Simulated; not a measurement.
Charge is removed step by step from the 6s level of Pu, starting from [Rn] 5f6 7s2. Calculated with a radial shooting solver on a logarithmic mesh with Libxc functionals: scalar-relativistic Kohn-Sham, r2SCAN, spin-unpolarised, spherical densities, finite nucleus; meta-GGA in the generalised Kohn-Sham scheme; Fermi nuclear charge, rms radius 5.8948 fm.

| removed (e) | E - E(0) (eV) | eigenvalue (eV) | E minus straight line (eV) |
|---|---|---|---|
| 0 | 0.000 | -50.167 | 0.000 |
| 0.1 | 5.056 | -51.112 | -0.461 |
| 0.2 | 10.209 | -52.088 | -0.825 |
| 0.3 | 15.460 | -53.089 | -1.091 |
| 0.4 | 20.813 | -54.114 | -1.255 |
| 0.5 | 26.269 | -55.160 | -1.315 |
| 0.6 | 31.831 | -56.225 | -1.270 |
| 0.7 | 37.500 | -57.307 | -1.118 |
| 0.8 | 43.279 | -58.406 | -0.856 |
| 0.9 | 49.167 | -59.519 | -0.484 |
| 1 | 55.169 | -60.647 | 0.000 |

Removing the whole electron costs 55.169 eV by Delta-SCF, against 50.167 eV from minus the eigenvalue at the starting occupation. Slater's transition state (half an electron removed) gives 55.160 eV. Integrating minus the eigenvalue over the occupation (Janak's theorem) gives 55.241 eV. In this scalar-relativistic scheme the density is built from large components alone, so the theorem holds only approximately. The mean slope of the eigenvalue, de/dn, is 10.5 eV per electron.

Timing: 11 timed runs behind this took 0.15 to 0.16 s of wall time each (median 0.15 s), on one thread (processor not recorded).
